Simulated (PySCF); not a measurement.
# Unknown compound

The spectra below were simulated for a compound C₆H₁₁N₃Si.

¹H NMR (400 MHz, computed): δ 9.93 (s, 1H), 8.69 (s, 1H), 0.46 (s, 9H).

¹³C{¹H} NMR (computed): δ 175.7 (C), 161.7 (CH), 156.9 (CH), -1.5 (CH3, 3C).

Gas phase, one averaged value for each set of equivalent atoms, no relativistic terms, one computed conformer. Shieldings: GIAO PBE0/pcSseg-1; geometry: GFN2-xTB; PySCF 2.14.

References, each an isolated molecule treated in the same way: ¹H (31.72 ppm), ¹³C (186.93 ppm) against TMS.

Problem. Which of these isomers gave the spectra?
A. C[Si](C)(C)c1cncnn1
B. C=Cc1cn([SiH](C)C)nn1
C. CC(C)c1nnncc1[SiH3]
D. Cc1nnn([SiH3])c1C1CC1

Solution. A. 

1. Rings plus π bonds: 4 (1 ring in the answer).
2. 4 carbon signals for 6 carbons: some carbons are equivalent by symmetry or fast rotation.
3. Carbon types of the structure: 1 × C, 2 × CH, 3 × CH3, which accounts for all hydrogens.
4. δC 175.7: substituted aromatic carbon next to a ring nitrogen.
5. δC 161.7: aromatic CH between two ring heteroatoms.
6. δC 156.9: aromatic CH next to a ring nitrogen; the adjacent pyridine-type nitrogen withdraws density from it.
7. δH 9.93: hydrogen on an aromatic CH between two ring heteroatoms; it sits in the deshielding region of the aromatic ring current.
8. δH 8.69: hydrogen on an aromatic CH next to a ring nitrogen; ring current plus the neighbouring ring nitrogen.

The others: C=Cc1cn([SiH](C)C)nn1 would give 5 carbon signals, not 4; CC(C)c1nnncc1[SiH3] would give 5 carbon signals, not 4; Cc1nnn([SiH3])c1C1CC1 would give 5 carbon signals, not 4.

Shifts are as computed. Against solution values, carbons near 30 ppm lie about +3 ppm off and those near 130 ppm about +5 ppm. Of 1211 compounds with measured shifts, 218 miss one by over three times the rms of a fit or turn the order of signals round; such compounds aren't used in these exercises. Multiplicities follow the n + 1 count of equivalent neighbours, as no J values were calculated; m marks all less simple cases, F and P coupling included.

Run times: 4 timed runs behind this (PBE0/pcSseg-1 NMR shielding; inputs of 21 atoms) needed 54 s to 2.3 min of wall time each, on one thread of Arm Neoverse V1 (where recorded). Some hosts were shared, so the times are rough.
